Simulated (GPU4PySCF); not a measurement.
Cr(Bz)2 (C12H12Cr), SMILES [Cr].c1ccccc1.c1ccccc1 (of its parts, which are bonded in the computed structure), neutral, multiplicity 1.

Geometry: r2SCAN-D4/def2-TZVP. The multiplicity is an assumed one; no other spin state was optimised. The isomer is the one that the SMILES or the coordinates give; other isomers of the formula were not compared.

Two levels are set side by side: TDA-PBE/def2-SVPD (GPU4PySCF) and TDA-CAM-B3LYP/def2-SVPD (GPU4PySCF). Vertical, same geometry. The lowest singlet is HOMO→LUMO 100 % with PBE and HOMO→LUMO+1 97 % with the other functional; states are paired by order. Differences are taken from unrounded values.

```json
[
 {"quantity": "lowest singlet excitation (eV)", "TDA-PBE": "2.02"},
 {"quantity": "lowest triplet excitation (TDA) (eV)", "TDA-PBE": "1.92"}
]
```

These are the TDA-PBE values. What does TDA-CAM-B3LYP give? (An estimate is asked for; the answer gives what the named calculation found.)


```csv
quantity,TDA-CAM-B3LYP,TDA-PBE minus TDA-CAM-B3LYP
lowest singlet excitation (eV),3.24,-1.22
lowest triplet excitation (TDA) (eV),3.21,-1.30
```

A lower first singlet is the usual sign of a functional without exact exchange. Differences between two approximate levels are no errors against the true value.
